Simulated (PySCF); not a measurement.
An unknown gives this computed stick spectrum. Level of theory: TDDFT PBE0/def2-SVPD, vertical, gas phase, core orbitals frozen in the response in PySCF 2.14.0, density-fitted response routines. Geometries: PBE0-D3(BJ)/def2-SVP, one conformer each. Relativistic effects are left out although some hold elements past zinc.

| state | ν̃ (cm⁻¹) | f | main configurations (H = HOMO, L = LUMO) |
| --- | --- | --- | --- |
| S1 | 43080 | 0.0021 | H→L (95%) |
| S2 | 53500 | 0.174 | H-1→L (85%) |
| S3 | 56290 | 0.057 | H-2→L (90%) |
| S4 | 58020 | 0.043 | H→L+1 (77%) |
| S5 | 59260 | 0.050 | H-3→L (91%) |
| S6 | 60170 | 0.0058 | H-1→L+1 (92%) |

Orbital energies (eV): HOMO-3 -8.98, HOMO-2 -8.58, HOMO-1 -7.93, HOMO -7.72, LUMO -0.41, LUMO+1 0.65, LUMO+2 0.99.

Question: Which candidate is it?
A. `CC#[N]->[Ga]([F])([F])[F]`
B. `C[NH](C)->[Ga]([F])([F])[F]`
C. `[H]/N=C/[C@@H]1[C@@H](F)C12CC2`

Answer: C. Its S1, at 5.34 eV, is the lowest among the candidates; the nearest of the others has S1 at 7.71 eV. S1 is HOMO→LUMO (95%). Löwdin shares by element: HOMO nitrogen 55%, carbon 21% or more, hydrogen 8% or more (atoms not listed hold the other 16%); LUMO carbon 41% or more, nitrogen 36%, hydrogen 6% or more (atoms not listed hold the other 18%). At the same level the other candidates give, for their lowest levels:
- `CC#[N]->[Ga]([F])([F])[F]`: 7.71 eV (f 0.000); 7.78 eV (f 0.004 summed over 2 states); 7.83 eV (f 0.001 summed over 2 states); 7.90 eV (f 0.014); 7.91 eV (f 0.000); T1 6.38 eV; HOMO -10.26, LUMO -1.47 eV
- `C[NH](C)->[Ga]([F])([F])[F]`: 7.88 eV (f 0.036); 8.40 eV (f 0.000); 8.56 eV (f 0.009); 8.59 eV (f 0.008); 8.66 eV (f 0.064); T1 7.50 eV; HOMO -9.72, LUMO -0.58 eV

The values belong to the conformer `[H]/[N:1]=[CH:2]/[C@@H:3]1[C@@H:4]([F:5])[C:6]12[CH2:7][CH2:8]2`: N1–C2–C3–C4 -147°.
Triplets come from the Tamm–Dancoff approximation.

Cost: 3 timed runs behind this (TDDFT PBE0/def2-SVPD; inputs of 10 to 16 atoms) needed 65 s to 4.5 min of wall time each, on one thread of Arm Neoverse V1 (where recorded). Some hosts were shared, so the times are rough.
